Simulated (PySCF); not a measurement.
NMR parameters of GaI3

GaI3, point group D3h.

Bonds: Ga1-I2 2.471 Å, Ga1-I3 2.469 Å, Ga1-I4 2.471 Å.

GIAO calculations in PySCF 2.14 on the PBE0-D3(BJ)/def2-SVP structure: isolated species, scalar relativity only through the core potential, equivalent atoms averaged; basis pcSseg-1 (pcSseg-2 on Ga, def2-TZVP on I).

(1) Give the isotropic shieldings (ppm) with B3LYP, PBE, PBE0.

(2) And the chemical shifts, against references computed in the same way?

(3) Which part of the shielding of Ga1 depends on the functional?

## Answers

(1) 
```
             atoms       environment  B3LYP   PBE  PBE0
               Ga1  Ga bonded to 3 I   1149  1146  1203
HOMO–LUMO gap (eV)                 –   4.72  3.34  5.24
```

(2) 
```tsv
atoms	nucleus, reference	B3LYP	PBE	PBE0
Ga1	71Ga, [Ga(H2O)6]3+	650	601	614
```

(3) Diamagnetic: B3LYP 2640, PBE 2640, PBE0 2640 ppm; paramagnetic: B3LYP -1491, PBE -1494, PBE0 -1437 ppm. The diamagnetic part, set mainly by inner electrons, hardly moves; the paramagnetic part goes with low-lying magnetically allowed excitations and carries the spread.

I is described by an effective core potential, so it has no shielding of its own here; spin–orbit effects on the atoms bonded to it, which can be large, are absent, and the values of these neighbours are rough. Relativistic effects, spin–orbit coupling among them, are left out; they matter for Ga and for the light atoms bonded to it.

Cost: 3 timed runs behind this (inputs of 4 atoms) needed 29 to 37 s of wall time each, on one thread of Arm Neoverse V2. The hosts were shared with other jobs, which can slow a run.
